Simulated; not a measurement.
Consider the formal exchange of groups at a C–B bond: `CB[Se]C` + `FC(F)([SiH3])Cl` → `C[SiH2]C(F)(F)Cl` + `B[Se]C`.

Program: an electronic-structure code. Geometries: PBE0-D4/def2-TZVP. ΔE: electronic, gas phase. CCSD(T)/CBS adds triple-zeta CCSD(T) − MP2 to the extrapolated MP2 energy (def2 sets, frozen cores). DFT in def2-TZVPP. For Se outer-core shells are correlated without core-valence functions, which leaves a few kJ/mol of doubt a bond. Scalar relativity is left out up to krypton. Each species was taken in one conformer, which may not be the lowest.

`CB[Se]C`:

Cartesian coordinates in Å:
```
C 1.950 -0.933 -0.286
B 0.590 -0.172 -0.341
Se -0.589 -0.183 1.155
C -2.076 0.902 0.514
H 1.993 -1.665 -1.101
H 2.771 -0.233 -0.481
H 2.156 -1.451 0.652
H 0.241 0.440 -1.310
H -1.860 1.225 -0.502
H -2.985 0.304 0.533
H -2.190 1.766 1.166
```

`FC(F)([SiH3])Cl`:

Z-matrix (Å, degrees):
```
C
F 1 1.347
Si 1 1.926 2 112.0
F 1 1.347 2 106.7 3 122.9
Cl 1 1.784 2 108.0 3 -121.2
H 3 1.479 1 107.1 2 179.9
H 3 1.482 1 107.5 2 60.0
H 3 1.479 1 107.1 2 -60.0
```

`C[SiH2]C(F)(F)Cl`:

Cartesian coordinates in Å:
```
C 0.690 0.028 1.482
Si -0.349 0.690 0.088
C -0.314 -0.587 -1.357
F -0.796 -1.789 -0.974
F 0.942 -0.804 -1.803
Cl -1.294 -0.015 -2.731
H 0.297 -0.927 1.836
H 1.722 -0.122 1.157
H 0.695 0.727 2.321
H 0.183 1.954 -0.476
H -1.776 0.844 0.457
```

`B[Se]C`:

Cartesian coordinates in Å:
```
B 0.277 1.230 1.096
Se -0.939 0.755 -0.263
C -0.242 -0.960 -0.877
H 1.192 0.514 1.367
H 0.072 2.265 1.648
H 0.648 -1.203 -0.303
H 0.000 -0.880 -1.936
H -1.007 -1.721 -0.732
```

| species | ωB97X-V energy (Eh) |
| --- | --- |
| `CB[Se]C` | -2506.64088 |
| `FC(F)([SiH3])Cl` | -989.21192 |
| `C[SiH2]C(F)(F)Cl` | -1028.54813 |
| `B[Se]C` | -2467.30594 |

**Question.** Work out ΔE.

**Answer.** ΔE = (-1028.54813) + (-2467.30594) − (-2506.64088) − (-989.21192) = -0.00127 Eh = -3.3 kJ/mol. CCSD(T)/CBS gives -3.7 kJ/mol.

Largest T1 diagnostic among the species: 0.013.

Wall-clock times of runs on species here (8 to 11 atoms): PBE0-D4/def2-TZVPP single point (4 runs), 2.1 to 4 s each on 2 to 4 threads; wB97X-V/def2-TZVPP single point (4 runs), 6 to 8.5 s each on 2 to 4 threads; CCSD(T)/def2-TZVPP single point (4 runs), 6 s to 4.4 min each on 2 to 4 threads, plus one NVIDIA H100 GPU for one of the runs; PBE0-D4/def2-TZVP vibrational analysis (3 runs), 2 to 3.3 min each on 2 to 4 threads. They ran on various AMD EPYC, Arm Neoverse and Intel Xeon processors (where recorded). Some hosts and some GPUs were shared with other jobs. The program was a development build.
